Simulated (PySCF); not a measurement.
Choosing a molecule for a target property.

Each SMILES stands for a single optimised conformer of the isolated species (atoms past krypton carry core potentials, spin–orbit coupling is left out). Electronic properties by PySCF.

Dipoles, sizes and rotational constants follow the conformer. The torsions of the flexible species, by atom-mapped SMILES:
- `[F:1][CH2:2][C:3]1=[CH:4][CH:5]=[CH:6][C:7]12[CH2:8][CH2:9]2`: F1–C2–C3–C4 122°
- `[CH3:1][C:2]([CH3:3])([CH3:4])[C:5]([CH3:6])([F:7])[F:8]`: C1–C2–C5–C6 179°
- `[CH3:1][C@@H:2]([F:3])[c:4]1[cH:5][cH:6][cH:7][cH:8][cH:9]1`: C1–C2–C4–C5 82°
- `[CH3:1][Si@@H:2]1[CH2:3][C@@H:4]1[C:5]([F:6])([F:7])[F:8]`: C3–C4–C5–F6 -47°
- `[F:1][C:2]([F:3])([F:4])[CH2:5][C@H:6]1[CH2:7][SiH2:8]1`: F1–C2–C5–C6 -176°, C2–C5–C6–C7 -162°

The conformers of `C=CC[Si@H]1CC[SiH2]N1` and `CC(=O)O[Si@@H]1CCCO1` aren't listed.

Task: Wanted: static isotropic polarisability between 80 au and 120 au (CAM-B3LYP/def2-SVPD) and HOMO energy above -8 eV (CAM-B3LYP/def2-SVPD), at PBE0-D3(BJ)/def2-SVP geometries. Which candidate meets both?
A. `FCC1=CC=CC12CC2`
B. `[BH3-][AsH2+]C`
C. `CC(C)(C)C(C)(F)F`
D. `[O]=[Mo](=[O])([CH2][SiH3])[CH2][SiH3]`
E. `CC(=O)O[Si@@H]1CCCO1`
F. `C([Si@H]1CC[SiH2]N1)C=C`

Result: A. Computed values:
| species | static isotropic polarisability | HOMO energy |
| --- | --- | --- |
| [BH3-][AsH2+]C | 64.4 au | -9.71 eV |
| CC(C)(C)C(C)(F)F | 74.6 au | -10.44 eV |
| CC(=O)O[Si@@H]1CCCO1 | 89.3 au | -9.52 eV |
| FCC1=CC=CC12CC2 | 91.0 au | -7.64 eV |
| C([Si@H]1CC[SiH2]N1)C=C | 117.5 au | -8.19 eV |
| [O]=[Mo](=[O])([CH2][SiH3])[CH2][SiH3] | 128.2 au | -9.88 eV |

Task: Wanted: HOMO–LUMO gap above 11 eV (CAM-B3LYP/def2-SVPD) and smallest rotational constant above 1.4 GHz (PBE0-D3(BJ)/def2-SVP), at PBE0-D3(BJ)/def2-SVP geometries. Which candidate meets both?
A. `[BH3-][AsH2+]C`
B. `C1=CC2(CC2)C(CF)=C1`
C. `c1cccc(c1)[C@H](F)C`
D. `CC(C)(C)C(C)(F)F`

Result: D. Computed values:
```csv
species,HOMO–LUMO gap,smallest rotational constant
C1=CC2(CC2)C(CF)=C1,7.76 eV,1.101 GHz
c1cccc(c1)[C@H](F)C,9.08 eV,0.949 GHz
[BH3-][AsH2+]C,10.37 eV,4.211 GHz
CC(C)(C)C(C)(F)F,11.66 eV,1.754 GHz
```

Task: Wanted: vertical ionisation energy between 10 eV and 11 eV (ΔSCF CAM-B3LYP/def2-SVPD) and dipole moment above 2 D (CAM-B3LYP/def2-SVPD), at PBE0-D3(BJ)/def2-SVP geometries. Which candidate meets both?
A. `C[Si@@H]1C[C@@H]1C(F)(F)F`
B. `c1ccccc1[C@@H](C)F`
C. `[BH3-][AsH2+]C`
D. `CC(C)(C)C(C)(F)F`

Result: C. Computed values:
```
                  species  vertical ionisation energy  dipole moment
       c1ccccc1[C@@H](C)F                     9.11 eV         1.78 D
C[Si@@H]1C[C@@H]1C(F)(F)F                     9.50 eV         3.03 D
           [BH3-][AsH2+]C                    10.60 eV         4.60 D
         CC(C)(C)C(C)(F)F                    11.15 eV         2.27 D
```

Task: Wanted: electronic spatial extent ⟨r²⟩ about the centre of nuclear charge between 1130 bohr² and 1200 bohr² (CAM-B3LYP/def2-SVPD) and lowest singlet excitation above 5 eV (TDDFT CAM-B3LYP/def2-SVPD), at PBE0-D3(BJ)/def2-SVP geometries. Which candidate meets both?
A. `C[Si@@H]1C[C@@H]1C(F)(F)F`
B. `C[C@@H](F)c1ccccc1`
C. `C(C)(C)(C)C(F)(F)C`
D. `[BH3-][AsH2+]C`
E. `FC(F)(F)C[C@H]1C[SiH2]1`
F. `FCC1=CC=CC12CC2`

Result: A. Computed values:
| species | electronic spatial extent ⟨r²⟩ about the centre of nuclear charge | lowest singlet excitation |
| --- | --- | --- |
| [BH3-][AsH2+]C | 374 bohr² | 7.33 eV |
| C(C)(C)(C)C(F)(F)C | 938 bohr² | 8.97 eV |
| FCC1=CC=CC12CC2 | 1103 bohr² | 4.81 eV |
| C[Si@@H]1C[C@@H]1C(F)(F)F | 1153 bohr² | 6.87 eV |
| C[C@@H](F)c1ccccc1 | 1253 bohr² | 5.43 eV |
| FC(F)(F)C[C@H]1C[SiH2]1 | 1290 bohr² | 6.43 eV |

Wall time of the runs: PBE0-D3(BJ)/def2-SVP geometry optimisation (4 runs, 11 to 20 atoms), 16 s to 1.9 min each; TDDFT CAM-B3LYP/def2-SVPD (9 runs, 11 to 21 atoms), 68 s to 8 min each. They ran on one thread of various Arm Neoverse and Intel Xeon processors (where recorded). The times give a sense of scale, and aren't a controlled comparison. Some hosts were shared with other jobs.
